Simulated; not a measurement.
Results of a calculation; reference values are marked as such.
All-electron atom: W I in [Xe] 4f14 5d4 6s2 (the NIST ground configuration). Level of theory: Dirac Kohn-Sham, PBE, spin-unpolarised, spherical densities, point nucleus; open shells fill j = l - 1/2 first (a radial shooting solver on a logarithmic mesh with Libxc functionals).

Unscreened Slater integrals over Kohn-Sham orbitals (hartree). Large and small components are both included. Empty in this configuration: 5d5/2.

| integral | value |
|---|---|
| F0(5d3/2,5d3/2) | 0.44901 |
| F2(5d3/2,5d3/2) | 0.22268 |
| F0(5d3/2,6s1/2) | 0.32947 |
| G2(5d3/2,6s1/2) | 0.095541 |
| F0(5d3/2,4f7/2) | 0.59885 |
| F2(5d3/2,4f7/2) | 0.12960 |
| G3(5d3/2,4f7/2) | 0.043035 |
| G5(5d3/2,4f7/2) | 0.033240 |
| F0(5d3/2,4f5/2) | 0.59967 |
| F2(5d3/2,4f5/2) | 0.12754 |
| G1(5d3/2,4f5/2) | 0.048621 |
| G3(5d3/2,4f5/2) | 0.041629 |
| F0(5d3/2,5d5/2) | 0.43814 |
| F2(5d3/2,5d5/2) | 0.21639 |
| G2(5d3/2,5d5/2) | 0.21615 |
| G4(5d3/2,5d5/2) | 0.13934 |
| F0(6s1/2,6s1/2) | 0.28258 |
| F0(6s1/2,4f7/2) | 0.37336 |
| G3(6s1/2,4f7/2) | 0.0097895 |
| F0(6s1/2,4f5/2) | 0.37362 |
| G3(6s1/2,4f5/2) | 0.0095929 |
| F0(6s1/2,5d5/2) | 0.32546 |
| G2(6s1/2,5d5/2) | 0.10172 |
| F0(4f7/2,4f7/2) | 1.5077 |
| F2(4f7/2,4f7/2) | 0.72687 |
| F4(4f7/2,4f7/2) | 0.45818 |
| F6(4f7/2,4f7/2) | 0.33025 |
| F0(4f7/2,4f5/2) | 1.5193 |
| F2(4f7/2,4f5/2) | 0.73267 |
| F4(4f7/2,4f5/2) | 0.46189 |
| G2(4f7/2,4f5/2) | 0.72984 |
| G4(4f7/2,4f5/2) | 0.46019 |
| G6(4f7/2,4f5/2) | 0.33174 |
| F0(4f7/2,5d5/2) | 0.57464 |
| F2(4f7/2,5d5/2) | 0.11890 |
| F4(4f7/2,5d5/2) | 0.054094 |
| G1(4f7/2,5d5/2) | 0.044807 |
| G3(4f7/2,5d5/2) | 0.038370 |
| G5(4f7/2,5d5/2) | 0.029721 |
| F0(4f5/2,4f5/2) | 1.5311 |
| F2(4f5/2,4f5/2) | 0.73872 |
| F4(4f5/2,4f5/2) | 0.46579 |
| F0(4f5/2,5d5/2) | 0.57539 |
| F2(4f5/2,5d5/2) | 0.11697 |
| F4(4f5/2,5d5/2) | 0.052831 |
| G1(4f5/2,5d5/2) | 0.042780 |
| G3(4f5/2,5d5/2) | 0.037020 |
| G5(4f5/2,5d5/2) | 0.028760 |
| F0(5d5/2,5d5/2) | 0.42795 |
| F2(5d5/2,5d5/2) | 0.21093 |
| F4(5d5/2,5d5/2) | 0.13575 |

The run behind this took 0.18 s of wall time on one thread of Arm Neoverse V2. The host was shared with other jobs, which can slow a run.
